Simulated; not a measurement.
A set of 12 reactions (group exchange), with CCSD(T)/CBS values in kJ/mol:

| reaction | ΔE |
| --- | --- |
| `CCOCOC(=O)CC` + CH₄ → `CCOCC` + `CCC(=O)O` | -11.3 |
| `N[B]([SiH3])[GeH3]` + `C[SiH3]` → `NB([SiH3])C[SiH3]` + GeH₄ | -7.5 |
| `O[SiH](F)[SiH2]Br` + `[OH][GeH3]` → `[OH][GeH2][SiH](O)F` + `[SiH3]Br` | -8.3 |
| `[GaH2][I]` + `C[CH](Cl)[GeH3]` → `[GaH2][GeH3]` + `CC(Cl)I` | 135.4 |
| `[NH2][SnH2][SiH2]O` + `COCO` → `COC[SiH2]O` + `[NH2][SnH2][OH]` | -28.1 |
| `O[SiH](F)[SiH2]Br` + `CCCS` → `O[SiH](F)CS` + `CC[SiH2]Br` | -48.7 |
| `CBNCF` + `C=C=C` → `C=C=CCF` + `CBN` | -10.4 |
| `ClC(Cl)Br` + `ClCBr` → `Cl[C@H](Br)[C@H](Cl)Br` + HCl | -49.6 |
| `C[O][GeH]([F])[Cl]` + `COCOC=O` → `C[O][GeH]([Cl])[O]C` + `O=COCF` | 34.6 |
| `C=C(N)[SiH2][SiH3]` + `C=C[NH][GeH3]` → `[SiH3][SiH2][NH][GeH3]` + `C=CC(=C)N` | -91.3 |
| `C=CC(=[Se])[SeH]` + `[SH][SnH3]` → `[SH][SnH2][SeH]` + `C=CC=[Se]` | -104.5 |
| `O[SiH2]BO[SiH3]` + `C=CF` → `[SiH3]BO[SiH3]` + `O/C=C\F` | 150.5 |

Isolated molecules relaxed with PBE0-D4/def2-TZVP; ΔE leaves out vibrations. CCSD(T)/CBS is the MP2 limit (def2-TZVPP, def2-QZVPP) plus CCSD(T) − MP2 in def2-TZVPP, frozen cores. This one scheme is used for every species. Functionals use def2-TZVPP. B3LYP here is the variant with VWN-RPA as its local correlation; programs differ in this. Elements past krypton have def2 core potentials. For Br, Ga, Ge, I, Se, Sn outer-core shells are correlated without core-valence functions, which leaves a few kJ/mol of doubt a bond. Scalar relativity is left out up to krypton. One conformer a species, not always the lowest.

(1) Give the mean, mean absolute and largest difference (level minus CCSD(T)/CBS, kJ/mol) for: r2SCAN-D4, B3LYP-D4, ωB97M-V, B2PLYP, r2SCAN, B3LYP, HF/def2-TZVPP, SCS-MP2/def2-TZVPP, CCSD(T)/def2-TZVPP, HF/def2-QZVPP, MP2/def2-QZVPP, SCS-MP2/def2-QZVPP, HF/CBS(def2), CCSD/CBS(def2). (An estimate is asked.)

The largest T1 diagnostic in the set is 0.018, for `C=CC=[Se]` (customary mark 0.02).

CCSD(T)/CBS is a level of theory with its own doubt, and the functionals carry their triple-zeta basis error, so these figures describe this set and don't rank the functionals.

Results:

(1) Computed: 
```json
{"level": "r2SCAN-D4", "mean": "3.5", "mean absolute": "5.7", "largest": "13.9"}
{"level": "B3LYP-D4", "mean": "2.9", "mean absolute": "5.7", "largest": "12.7"}
{"level": "ωB97M-V", "mean": "1.0", "mean absolute": "4.2", "largest": "7.4"}
{"level": "B2PLYP", "mean": "2.4", "mean absolute": "3.3", "largest": "14.2"}
{"level": "r2SCAN", "mean": "3.5", "mean absolute": "5.6", "largest": "13.6"}
{"level": "B3LYP", "mean": "3.6", "mean absolute": "6.0", "largest": "26.8"}
{"level": "HF/def2-TZVPP", "mean": "1.6", "mean absolute": "8.5", "largest": "25.6"}
{"level": "SCS-MP2/def2-TZVPP", "mean": "0.5", "mean absolute": "3.1", "largest": "11.9"}
{"level": "CCSD(T)/def2-TZVPP", "mean": "1.2", "mean absolute": "2.3", "largest": "10.6"}
{"level": "HF/def2-QZVPP", "mean": "1.3", "mean absolute": "9.2", "largest": "24.9"}
{"level": "MP2/def2-QZVPP", "mean": "-0.4", "mean absolute": "4.2", "largest": "9.9"}
{"level": "SCS-MP2/def2-QZVPP", "mean": "-0.2", "mean absolute": "3.2", "largest": "-8.0"}
{"level": "HF/CBS(def2)", "mean": "1.2", "mean absolute": "9.3", "largest": "24.8"}
{"level": "CCSD/CBS(def2)", "mean": "-0.3", "mean absolute": "1.8", "largest": "-5.0"}
```

Wall times of runs on species here (2 to 21 atoms): PBE0-D4/def2-TZVPP single point (47 runs), 0.2 to 21 s each on 2 to 4 threads, plus one NVIDIA H100 GPU for 2 of the runs; r2SCAN-D4/def2-TZVPP single point (47 runs), 0.6 to 37 s each on 2 to 4 threads, plus one NVIDIA H100 GPU for 2 of the runs; wB97M-V/def2-TZVPP single point (47 runs), 0.8 to 28 s each on 2 to 4 threads, plus one NVIDIA H100 GPU for 2 of the runs; PBE0-D4/def2-TZVP relaxation (46 runs), 0.65 s to 2 min each on 2 to 4 threads, plus one NVIDIA H100 GPU for 4 of the runs; CCSD(T)/def2-QZVPP single point (8 runs), 0.95 s to 1.9 min each on 2 to 4 threads, plus one NVIDIA H100 GPU for 2 of the runs; PBE0-D4/def2-TZVP vibrational analysis (35 runs), 1.5 s to 3.8 min each on 2 to 4 threads, plus one NVIDIA H100 GPU for one of the runs. They ran on various AMD EPYC, Arm Neoverse and Intel Xeon processors (where recorded). Some hosts and some GPUs were shared, so the times are rough. The program was a development build.
